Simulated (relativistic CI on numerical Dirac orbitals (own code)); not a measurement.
## Slater and spin-orbit integrals, Pa20+

Method of calculation: Dirac-Coulomb-Breit CI, separate exchange-only KLI orbitals for each configuration, model QED (radiative potential, 1s self-energy scaled to tabulated hydrogen-like ionisation energies), unscaled Slater integrals (own radial code, finite nucleus).

Slater integrals F^k, G^k are unscaled and averaged over j, outside the closed core [Kr] 4d10 4f14; ζ comes from projecting the Hamiltonian with its Breit term on Σ l·s of the shell.

- 5s2 5p6 5d3: F^2(5d,5d) = 130990, F^4(5d,5d) = 90463, ζ(5d) = 30751 cm⁻¹; <r>(5d) = 0.8027, <r^2>(5d) = 0.7231 (bohr units).
- 5s2 5p6 5d2 5f: F^2(5d,5d) = 131020, F^4(5d,5d) = 90467, ζ(5d) = 30948, F^2(5d,5f) = 118330, F^4(5d,5f) = 80297, G^1(5d,5f) = 146100, G^3(5d,5f) = 93199, G^5(5d,5f) = 67866, ζ(5f) = 4173.2 cm⁻¹; <r>(5d) = 0.8021, <r^2>(5d) = 0.7223, <r>(5f) = 0.9163, <r^2>(5f) = 0.9506 (bohr units).
- 5s2 5p5 5d4: ζ(5p) = 306520, F^2(5d,5d) = 131110, F^4(5d,5d) = 90540, F^2(5p,5d) = 136130, G^1(5p,5d) = 168790, G^3(5p,5d) = 107730, ζ(5d) = 30939 cm⁻¹; <r>(5p) = 0.7194, <r^2>(5p) = 0.5789, <r>(5d) = 0.8018, <r^2>(5d) = 0.7216 (bohr units).

(1) Give the Racah parameters of the d shell in 5s2 5p6 5d3.

In this model ζ of a weakly bound d, f or g electron outside closed shells comes out too small, for d by up to a factor of two or three and at times with the wrong sign; that of an outer p electron is too small as well.

Averages of the first 10 configurations, taken without configuration mixing, which lowers the lowest level and can move excited configurations by several eV; other configurations of the list can lie among them:

```
   Configuration  Parity  States  Average energy above the lowest level (eV)
     5s2 5p6 5d3    even     120                                        19.1
  5s2 5p6 5d2 5f     odd     630                                       142.0
     5s2 5p5 5d4     odd    1260                                       143.4
  5s2 5p6 5d2 6s    even      90                                       128.2
  5s2 5p6 5d2 5g    even     810                                       243.0
      5s 5p6 5d4    even     420                                       250.6
  5s2 5p6 5d2 6p     odd     270                                       169.7
5s2 5p6 5d 5f 6s     odd     280                                       252.5
5s2 5p6 5d 6s 6p     odd     120                                       280.4
  5s2 5p6 5d2 6d    even     450                                       221.9
```

Answers

(1) B = F²/49 − 5F⁴/441 = 1648 cm⁻¹ and C = 35F⁴/441 = 7180 cm⁻¹.

Run time: the run behind this needed 4.8 s (wall time) on one thread of Arm Neoverse N1. The host was shared with other jobs, which can slow a run.
